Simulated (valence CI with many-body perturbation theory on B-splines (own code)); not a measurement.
## E1 transitions of Cm XCI

Calculated by configuration interaction combined with many-body perturbation theory (CI+MBPT): four valence electrons over a frozen Dirac-Fock core [He], radial functions for each j: 11 s, 11 p, 10 d, 8 f, 5 g, 2 h, with the one-electron correlation potential Σ1, the two-electron term Σ2, the three-electron term Σ3, Breit, model QED; selected CI, second order for the rest, scaled by the run's own slope (own B-spline code, finite nucleus).

The last digits are not significant, and no measured levels were compared; by estimate large intervals hold to a few tenths of a per cent, small ones and those within an open d or f shell to about a per cent. Among the levels kept, up to 990 cm⁻¹ of a level comes from second order outside the variational space, and about a tenth of that is noise between levels of different J, which matters for small intervals.

Lines 101 to 150 of 583 in falling wavelength, among levels below 233270 × 10³ cm⁻¹, chosen from the strongest by gf and those to the six lowest levels. Wavelengths and rates use the calculated energies. Electric multipoles are in the length gauge, E1 and E2 with the static RPA response of the core. Weak lines are less certain than strong ones. Lines between different terms over intervals too small for the method are left out, as are lines whose strength nearly cancels. The highest levels of a list are the least certain.

Levels are named by their leading jj configuration (3d3/2^4 stands for four electrons in 3d with j = 3/2), which in mixed levels can hold well under half, so a name can repeat and another be missing. Letters in brackets count levels of one name in rising energy.

```
λ vac (Å)                           Upper                           Lower   A (s⁻¹)  log gf  Branch %
    7.858          (2s 2p1/2^2 3p3/2) J=1             (2s 2p1/2^2 3s) J=0  1.43e+13   -0.40       1.2
    7.855  (2s 2p1/2 2p3/2 3d3/2) J=1 [a]  (2s 2p1/2 2p3/2 3p1/2) J=2 [a]  2.44e+12   -1.17       0.2
    7.852  (2s 2p1/2 2p3/2 3d3/2) J=2 [c]  (2s 2p1/2 2p3/2 3p1/2) J=2 [c]  3.66e+12   -0.77       0.4
    7.848  (2s 2p1/2 2p3/2 3d3/2) J=2 [c]  (2s 2p1/2 2p3/2 3p1/2) J=1 [b]  1.09e+13   -0.30       1.2
    7.847  (2s 2p1/2 2p3/2 3d3/2) J=3 [c]  (2s 2p1/2 2p3/2 3p1/2) J=2 [c]  1.47e+13   -0.02       2.8
    7.842  (2s 2p1/2 2p3/2 3p3/2) J=1 [a]     (2s 2p1/2 2p3/2 3s) J=1 [a]  1.68e+13   -0.33       2.1
    7.838          (2s^2 2p3/2 3d3/2) J=1          (2s^2 2p3/2 3p1/2) J=1  1.21e+13   -0.48       0.2
    7.838          (2s^2 2p3/2 3d3/2) J=1          (2s^2 2p3/2 3p1/2) J=2  2.55e+12   -1.15       0.0
    7.837  (2s 2p1/2 2p3/2 3d3/2) J=3 [a]  (2s 2p1/2 2p3/2 3p1/2) J=2 [a]  1.33e+13   -0.07       0.9
    7.836          (2s^2 2p1/2 3d3/2) J=2          (2s^2 2p1/2 3p1/2) J=1  1.50e+13   -0.16       1.9
    7.836  (2s 2p1/2 2p3/2 3d3/2) J=2 [a]  (2s 2p1/2 2p3/2 3p1/2) J=1 [a]  7.44e+12   -0.47       0.4
    7.828       (2p1/2^2 2p3/2 3d3/2) J=1       (2p1/2^2 2p3/2 3p1/2) J=1  1.26e+13   -0.46       0.8
    7.827       (2p1/2^2 2p3/2 3p3/2) J=1          (2p1/2^2 2p3/2 3s) J=1  1.59e+13   -0.36       1.1
    7.825       (2p1/2^2 2p3/2 3d3/2) J=1       (2p1/2^2 2p3/2 3p1/2) J=2  2.64e+12   -1.14       0.2
    7.823  (2s 2p1/2 2p3/2 3p3/2) J=3 [c]     (2s 2p1/2 2p3/2 3s) J=2 [c]  1.15e+13   -0.13       0.3
    7.814      (2s 2p1/2 2p3/2 3d3/2) J=4      (2s 2p1/2 2p3/2 3p1/2) J=3  1.50e+13    0.09       6.4
    7.801  (2s 2p1/2 2p3/2 3d3/2) J=1 [a]  (2s 2p1/2 2p3/2 3p1/2) J=1 [a]  1.28e+13   -0.46       0.9
    7.795  (2s 2p1/2 2p3/2 3p3/2) J=2 [b]     (2s 2p1/2 2p3/2 3s) J=2 [b]  1.32e+13   -0.22       1.7
    7.785  (2s 2p1/2 2p3/2 3d3/2) J=1 [c]      (2s 2p1/2 2p3/2 3p1/2) J=0  1.02e+13   -0.55       0.5
    7.784          (2s^2 2p3/2 3d3/2) J=0          (2s^2 2p3/2 3p1/2) J=1  1.49e+13   -0.87       0.3
    7.783  (2s 2p1/2 2p3/2 3d3/2) J=1 [c]  (2s 2p1/2 2p3/2 3p1/2) J=1 [b]  3.38e+12   -1.04       0.2
    7.782  (2s 2p1/2 2p3/2 3p3/2) J=2 [c]     (2s 2p1/2 2p3/2 3s) J=1 [c]  1.78e+13   -0.09       1.8
    7.780  (2s 2p1/2 2p3/2 3p3/2) J=2 [c]     (2s 2p1/2 2p3/2 3s) J=2 [c]  3.10e+12   -0.85       0.3
    7.779  (2s 2p1/2 2p3/2 3d5/2) J=2 [c]          (2p1/2^2 2p3/2 3s) J=1  1.65e+12   -1.13       0.0
    7.778          (2s^2 2p3/2 3p3/2) J=1             (2s^2 2p3/2 3s) J=1  1.83e+13   -0.30      34.5
    7.775       (2p1/2^2 2p3/2 3d3/2) J=0       (2p1/2^2 2p3/2 3p1/2) J=1  1.56e+13   -0.85       6.1
    7.771  (2s 2p1/2 2p3/2 3d3/2) J=0 [a]  (2s 2p1/2 2p3/2 3p1/2) J=1 [a]  1.57e+13   -0.85       3.8
    7.767  (2s 2p1/2 2p3/2 3d3/2) J=3 [b]      (2s 2p1/2 2p3/2 3p1/2) J=3  7.29e+12   -0.34       0.1
    7.759       (2p1/2^2 2p3/2 3p3/2) J=1          (2p1/2^2 2p3/2 3s) J=2  3.37e+12   -1.04       0.2
    7.739  (2s 2p1/2 2p3/2 3p3/2) J=2 [a]     (2s 2p1/2 2p3/2 3s) J=1 [a]  9.38e+12   -0.38       1.2
    7.733          (2s^2 2p3/2 3d5/2) J=3     (2s 2p1/2 2p3/2 3s) J=2 [c]  8.07e+12   -0.30       0.2
    7.729       (2p1/2^2 2p3/2 3p3/2) J=3          (2p1/2^2 2p3/2 3s) J=2  1.09e+13   -0.17       0.7
    7.721          (2s^2 2p3/2 3p3/2) J=3             (2s^2 2p3/2 3s) J=2  2.27e+13    0.15      44.0
    7.720      (2s 2p1/2 2p3/2 3p3/2) J=4         (2s 2p1/2 2p3/2 3s) J=3  2.22e+13    0.25      63.1
    7.717  (2s 2p1/2 2p3/2 3p3/2) J=3 [b]     (2s 2p1/2 2p3/2 3s) J=2 [b]  8.71e+12   -0.26       1.1
    7.717  (2s 2p1/2 2p3/2 3d3/2) J=2 [b]      (2s 2p1/2 2p3/2 3p1/2) J=3  3.70e+12   -0.78       0.1
    7.714          (2s^2 2p3/2 3p3/2) J=1             (2s^2 2p3/2 3s) J=2  3.88e+12   -0.98       7.3
    7.713  (2s 2p1/2 2p3/2 3d5/2) J=2 [c]          (2p1/2^2 2p3/2 3s) J=2  1.65e+12   -1.13       0.0
    7.708  (2s 2p1/2 2p3/2 3p3/2) J=3 [a]     (2s 2p1/2 2p3/2 3s) J=2 [a]  2.25e+13    0.15      22.7
    7.706  (2s 2p1/2 2p3/2 3d3/2) J=2 [d]  (2s 2p1/2 2p3/2 3p1/2) J=2 [c]  3.81e+12   -0.77       0.1
    7.702  (2s 2p1/2 2p3/2 3d3/2) J=2 [d]  (2s 2p1/2 2p3/2 3p1/2) J=1 [b]  1.56e+12   -1.16       0.0
    7.696          (2s^2 2p1/2 3d3/2) J=1          (2s^2 2p1/2 3p1/2) J=1  5.54e+12   -0.83       0.1
    7.694  (2s 2p1/2 2p3/2 3d5/2) J=3 [d]          (2p1/2^2 2p3/2 3s) J=2  2.36e+12   -0.83       0.0
    7.693  (2s 2p1/2 2p3/2 3d3/2) J=1 [d]  (2s 2p1/2 2p3/2 3p1/2) J=2 [c]  2.57e+12   -1.16       0.0
    7.692  (2s 2p1/2 2p3/2 3p3/2) J=1 [b]     (2s 2p1/2 2p3/2 3s) J=2 [b]  1.82e+13   -0.32       1.3
    7.690  (2s 2p1/2 2p3/2 3d3/2) J=1 [d]  (2s 2p1/2 2p3/2 3p1/2) J=1 [b]  4.56e+12   -0.92       0.1
    7.686          (2s 2p1/2^2 3p3/2) J=2             (2s 2p1/2^2 3s) J=1  1.21e+13   -0.27       0.5
    7.650  (2s 2p1/2 2p3/2 3p3/2) J=2 [d]     (2s 2p1/2 2p3/2 3s) J=2 [c]  8.35e+12   -0.44       1.0
    7.640          (2s^2 2p3/2 3d5/2) J=1         (2s 2p1/2 2p3/2 3s) J=0  3.71e+12   -1.01       0.1
    7.639          (2s^2 2p1/2 3p3/2) J=2             (2s^2 2p1/2 3s) J=1  2.34e+13    0.01      59.5
```

Problem. How does gf follow from A for the line at 7.855 Å?

Solution. gf = 1.4992 × (2J+1)_upper × A / σ², with σ = 12731096 cm⁻¹ and 2J+1 = 3: gf = 0.0677.

The run behind this took 2.2 min (wall time) on one thread of Intel Xeon Platinum 8259CL (Skylake/Cascade Lake). The host was shared with other jobs, which can slow a run.
